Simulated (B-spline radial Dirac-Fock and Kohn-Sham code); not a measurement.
Auger decay of the N4 hole in Sg⁶⁺

System: the Sg⁶⁺ ion, 1s2 2s2 2p6 3s2 3p6 3d10 4s2 4p6 4d10 4f14 5s2 5p6 5d10 5f14 6s2 6p6 (predicted ground configuration).

Level of theory: independent-particle rates on relativistic LDA orbitals of the hole state (multipoles up to L = 3, Coulomb Auger matrix elements, transition energies from Dirac-Fock); a radial finite-basis atomic code. Kinetic energies are configuration averages from the vacuum level; the two-hole energies are estimated from single-hole states.

```
transition  kinetic energy (eV)  width (meV)  share (%)
   N4-N6O3                80.25          913       15.6
   N4-N6O4                225.8          933       16.0
   N4-N6O5                247.2          964       16.5
   N4-N7O4                250.8          967       16.6
   N4-N6P1                358.3          202        3.5
   N4-N6P2                394.5          171        2.9
   N4-O1O4                414.1         87.4        1.5
   N4-N6O6                417.7          125        2.1
   N4-N6O7                421.2          127        2.2
   N4-N6P3                424.8          151        2.6
   N4-O2O4                514.4         68.3        1.2
   N4-O3O4                654.7          133        2.3
   N4-O4O4                799.3         92.2        1.6
   N4-O4O5                820.1          177        3.0
   N4-O4O6                990.6          117        2.0
   N4-O4O7                992.5          162        2.8
```

Coster-Kronig rates are the weakest part of this model and often come out 1.5 to 2.5 times too large. The listed channels hold 92 % of the non-radiative rate. Summed by principal shells, of 5.84 eV in all: NNO 71.2 %, NOO 18.0 %, NNP 9.5 %, NOP 1.3 %.

Values without a named source are computed, but for edge energies of neutral atoms, which are taken from tables.
